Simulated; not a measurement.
The numbers below are computed, except where a source is named.
All-electron atom: Dy III in [Xe] 4f10 (the NIST ground configuration).

Code: a radial shooting solver on a logarithmic mesh with Libxc functionals. Model: scalar-relativistic Kohn-Sham, SCAN, spin-polarised, spherical densities, finite nucleus; open shells are filled with parallel spins first (spin-orbit coupling, left out, can overturn this in heavy ions); meta-GGA in the generalised Kohn-Sham scheme; Fermi nuclear charge, rms radius 5.2218 fm.

Energy parts (hartree):
part                       energy
total                 -12157.4988
kinetic                13114.7474
electron-nucleus      -29717.5366
Hartree                 4709.2725
exchange-correlation    -263.9821

Orbitals (lengths in bohr, moments of r in powers of bohr; <r^-3> diverges for s and p1/2; r(max) is where P^2 peaks):
| orbital | occ. | eigenvalue (hartree) | <r^2> | <r^-3> | r(max) | <r> |
|---|---|---|---|---|---|---|
| 1s up | 1 | -1974.976 | 0.0006095 | - | 0.01338 | 0.02112 |
| 1s down | 1 | -1974.976 | 0.0006095 | - | 0.01338 | 0.02112 |
| 2s up | 1 | -330.1414 | 0.009512 | - | 0.07596 | 0.08972 |
| 2s down | 1 | -330.1386 | 0.009512 | - | 0.07596 | 0.08972 |
| 2p up | 3 | -292.8386 | 0.007708 | 12810 | 0.06169 | 0.07945 |
| 2p down | 3 | -292.8366 | 0.007707 | 12810 | 0.06169 | 0.07945 |
| 3s up | 1 | -74.26810 | 0.06270 | - | 0.2151 | 0.2342 |
| 3s down | 1 | -74.19909 | 0.06262 | - | 0.2150 | 0.2341 |
| 3p up | 3 | -62.73549 | 0.06308 | 2728 | 0.2115 | 0.2333 |
| 3p down | 3 | -62.66414 | 0.06298 | 2733 | 0.2114 | 0.2331 |
| 3d up | 5 | -47.90507 | 0.05293 | 364.0 | 0.1732 | 0.2123 |
| 3d down | 5 | -47.84707 | 0.05282 | 364.6 | 0.1731 | 0.2121 |
| 4s up | 1 | -15.31408 | 0.3166 | - | 0.4945 | 0.5297 |
| 4s down | 1 | -15.15905 | 0.3171 | - | 0.4943 | 0.5301 |
| 4p up | 3 | -11.49892 | 0.3582 | 608.0 | 0.5162 | 0.5612 |
| 4p down | 3 | -11.34457 | 0.3590 | 606.1 | 0.5161 | 0.5618 |
| 4d up | 5 | -6.29388 | 0.4313 | 68.28 | 0.5349 | 0.6096 |
| 4d down | 5 | -6.13764 | 0.4338 | 67.91 | 0.5348 | 0.6111 |
| 4f up | 7 | -0.68133 | 0.9636 | 9.143 | 0.5386 | 0.8484 |
| 4f down | 3 | -0.53627 | 1.106 | 8.750 | 0.5412 | 0.8937 |
| 5s up | 1 | -2.36506 | 1.881 | - | 1.149 | 1.292 |
| 5s down | 1 | -2.33049 | 1.937 | - | 1.162 | 1.312 |
| 5p up | 3 | -1.47471 | 2.646 | 77.74 | 1.316 | 1.526 |
| 5p down | 3 | -1.45017 | 2.699 | 74.85 | 1.335 | 1.542 |

The highest occupied level is 4f down at -14.593 eV. For comparison, the ionisation energy in NIST's Atomic Spectra Database is 22.89 eV (semi-empirical). In exact Kohn-Sham theory the highest level is minus the ionisation energy, but local and semilocal functionals leave it too shallow, through self-interaction and a potential that decays too fast; potentials with the right tail come closer. Summed over all electrons, <r^2> = 38.13 bohr^2, which gives a Langevin (diamagnetic) susceptibility term of -30.2 x 10^-6 cm^3/mol. The electron density at the nucleus is 7.773e+05 e/bohr^3 (large components only). The spin density at the nucleus is 5.08 e/bohr^3 (1s 0.03, 2s -1.11, 3s -15.01, 4s 5.59, 5s 15.58). The density falls to 0.001 e/bohr^3 at r = 3.38 bohr.

Empty levels of this run are not shown, since the potential may be unsettled where no density lies.

Run time: the run behind this took 0.25 s on one thread of Arm Neoverse V2. The host was shared with other jobs, which can slow a run.
